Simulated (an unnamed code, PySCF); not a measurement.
This PySCF input computes a BLYP/def2-TZVPD energy:

```python
from pyscf import gto, scf, dft

mol = gto.M(
    atom='''
    Br   -0.00000000   -0.00000000   -1.72518901
    H     0.00000000    0.00000000    0.00000000
    Br    0.00000000    0.00000000    1.72518901
    ''',
    basis='def2-tzvpd',
    charge=-1,
    spin=0,
    verbose=4,
)

mf = dft.RKS(mol, xc='blyp').density_fit(auxbasis='def2-universal-jkfit')
mf.grids.level = 3
mf.conv_tol = 1e-9
mf.max_cycle = 100
mf.max_memory = 1500
mf.kernel()
if not mf.converged:
    mf = mf.newton()
    mf.kernel(mf.make_rdm1())
mf.analyze()
```

Task: Write an input for the same energy in the unnamed code and say what it gives.

Result: 
Unnamed-code input:
```yaml
crystal:
  periodic: [false, false, false]
  atoms:
    - {symbol: Br, position_ang: [-0.00000000, -0.00000000, -1.72518901]}
    - {symbol: H, position_ang: [0.00000000, 0.00000000, 0.00000000]}
    - {symbol: Br, position_ang: [0.00000000, 0.00000000, 1.72518901]}
basis:
  gaussian:
    orbitals: def2-TZVPD
hamiltonian:
  xc: {name: BLYP}
total_charge: -1
output: {forces: true}
```
It gives -5149.08349 Eh, and PySCF -5149.08382 Eh, a difference of 0.33 mEh, from the treatment of integrals and grids.

It need not be the lowest isomer of its formula.
